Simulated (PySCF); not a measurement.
## Ionisation energy of Po⁵⁵⁺ by level of theory

Po⁵⁵⁺ [Ar] 3d10 4s1 (2S) → Po⁵⁶⁺ [Ar] 3d10 (1S), as a difference of total energies. Computed with PySCF 2.14 in an even-tempered Gaussian basis (18 s from 7.7 bohr⁻², ratio 2.5; 14 p from 10 bohr⁻², ratio 2.5; 7 d from 18 bohr⁻², ratio 2.5; 4 f from 45 bohr⁻², ratio 2.7; 4 g from 67 bohr⁻², ratio 2.7), with scalar relativity by spin-free X2C-1e. Correlated levels: outer shells: [Ne] frozen; virtual orbitals above 40 to 60 times the deepest correlated orbital energy dropped. The calculations carry no spin-orbit coupling.

```json
{"method": "UHF", "ionisation energy (eV)": "3516.8"}
{"method": "LDA", "ionisation energy (eV)": "3525.4"}
{"method": "PBE0", "ionisation energy (eV)": "3524.8"}
{"method": "r2SCAN", "ionisation energy (eV)": "3519.8"}
{"method": "PW91", "ionisation energy (eV)": "3527.7"}
{"method": "M06-L", "ionisation energy (eV)": "3516.9"}
{"method": "SCS-MP2 (outer shells)", "ionisation energy (eV)": "3518.0"}
```

Question: Estimate what MP2 (outer shells) gives.

Answer: 3518.3 eV, closest to SCS-MP2 (outer shells) among the rows shown.

Question: Estimate what PBE gives.

Answer: 3527.2 eV, closest to PW91 among the rows shown.

Breit and QED terms and the two-electron picture change are absent.

For comparison: 3524.2 ± 2.5 eV (semi-empirical (NIST evaluation); NIST Atomic Spectra Database, ionization energies).
